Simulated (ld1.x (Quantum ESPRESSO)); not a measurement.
**Debugging a pseudopotential input (Pu (Z = 94), ld1.x (Quantum ESPRESSO) 7.5)**

Command:

```bash
ld1.x < Pu.in > Pu.out
```

Input:

```
&input
   title='Pu', zed=94., rel=1, dft='PZ', iswitch=3, dx=0.002,
   config='[Rn] 5f6 6d0 7s1.75 7p0',
   nld=4, rlderiv=3.25, eminld=-4.0, emaxld=5.0, deld=0.02
 /
 &inputp
   pseudotype=2, tm=.true., lloc=1,
   nlcc=.true., new_core_ps=.true., rcore=1.35,
   file_pseudopw='Pu.UPF', file_wfcaegen='ae.wfc', file_wfcncgen='nc.wfc', file_beta='beta', file_chi='chi'
 /
4
7S  1  0   1.75   0.00  2.95  2.95  0.0
6D  3  2   0.00   0.00  3.00  3.00  0.0
5F  4  3   6.00   0.00  1.60  1.60  0.0
6P  2  1   6.00   0.00  2.10  2.10  0.0
 &test
   configts(1)='5f6 6p6 6d0 7s1.75 7p0'
 /
```

Output:

```
Program LD1 v.7.5

 %%%%%%%%%%%%%%%%%%%%%%%%%%%%%%%%%%%%%%%%%%%%%%%%%%%%%%%%%%%%%%%%%%%%%%%%%%%%%%
     Error in routine do_mesh (1):
     ndmx is too small
 %%%%%%%%%%%%%%%%%%%%%%%%%%%%%%%%%%%%%%%%%%%%%%%%%%%%%%%%%%%%%%%%%%%%%%%%%%%%%%

     stopping ...
```

Task: This input was made by a single change from one that runs to its end. What was changed?

Result: The change: mesh step dx=0.002. The program refuses the input: "do_mesh: ndmx is too small".
